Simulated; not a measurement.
Results of a calculation; reference values are marked as such.
Ionisation ladder of polonium, from Po22+ to Po43+. Each ion is in the ground configuration listed by NIST, and IE = E(next ion) - E(this ion). Code: a radial shooting solver on a logarithmic mesh with Libxc functionals. Model: Dirac Kohn-Sham, BLYP, spin-unpolarised, spherical densities, finite nucleus; open shells fill j = l - 1/2 first; Fermi nuclear charge, rms radius 5.5628 fm.

\begin{tabular}{lrrrrrr}
species & configuration & IE, Delta-SCF (eV) & <r> HOMO (bohr) & IE, NIST (eV) & kind & error (eV) \\ \hline
Po22+ & [Kr] 4d10 4f14 5s2 & 659.55 & 0.738 & 670 & theory & -10.4 \\
Po23+ & [Kr] 4d10 4f14 5s1 & 690.44 & 0.733 & 700 & theory & -9.6 \\
Po24+ & [Kr] 4d10 4f14 & 782.80 & 0.409 & 740 & theory & +42.8 \\
Po25+ & [Kr] 4d10 4f13 & 834.56 & 0.403 & 800 & theory & +34.6 \\
Po26+ & [Kr] 4d10 4f12 & 887.51 & 0.398 & 870 & theory & +17.5 \\
Po27+ & [Kr] 4d10 4f11 & 941.61 & 0.392 & 930 & theory & +11.6 \\
Po28+ & [Kr] 4d10 4f10 & 996.86 & 0.387 & 990 & theory & +6.9 \\
Po29+ & [Kr] 4d10 4f9 & 1053.2 & 0.382 & 1060 & theory & -6.8 \\
Po30+ & [Kr] 4d10 4f8 & 1110.7 & 0.377 & 1120 & theory & -9.3 \\
Po31+ & [Kr] 4d10 4f7 & 1169.3 & 0.373 & 1180 & theory & -10.7 \\
Po32+ & [Kr] 4d10 4f6 & 1237.4 & 0.365 & 1250 & theory & -12.6 \\
Po33+ & [Kr] 4d10 4f5 & 1298.6 & 0.360 & 1320 & theory & -21.4 \\
Po34+ & [Kr] 4d10 4f4 & 1360.9 & 0.356 & 1380 & theory & -19.1 \\
Po35+ & [Kr] 4d10 4f3 & 1424.3 & 0.352 & 1440 & theory & -15.7 \\
Po36+ & [Kr] 4d10 4f2 & 1488.7 & 0.348 & 1510 & theory & -21.3 \\
Po37+ & [Kr] 4d10 4f1 & 1554.1 & 0.344 & 1570 & theory & -15.9 \\
Po38+ & [Kr] 4d10 & 1865.3 & 0.369 & 1865 & theory & +0.3 \\
Po39+ & [Kr] 4d9 & 1927.2 & 0.366 & 1923 & theory & +4.2 \\
Po40+ & [Kr] 4d8 & 1989.6 & 0.364 & 1986 & theory & +3.6 \\
Po41+ & [Kr] 4d7 & 2052.7 & 0.361 & 2052 & theory & +0.7 \\
Po42+ & [Kr] 4d6 & 2116.3 & 0.359 & 2115 & theory & +1.3 \\
Po43+ & [Kr] 4d5 & 2180.4 & 0.357 & 2177 & theory & +3.4 \\
\end{tabular}

Reference values: NIST Atomic Spectra Database (exp. = measured, semi-emp. = semi-empirical, theory = theoretical value adopted there). The ionisation energy per charge of the ion left behind rises most, in proportion, at Po38+ ([Kr] 4d10), from 40.898 to 47.829 eV. Spin polarisation and multiplet splitting are left out, so open shells lie too high by an amount that depends on their filling.

Beside tabulated values, note that spin-unpolarised runs miss the spin-polarisation part of the exchange energy of open shells.

Timing: 23 timed runs behind this took 0.09 to 0.11 s of wall time each (median 0.1 s), on one thread (processor not recorded).
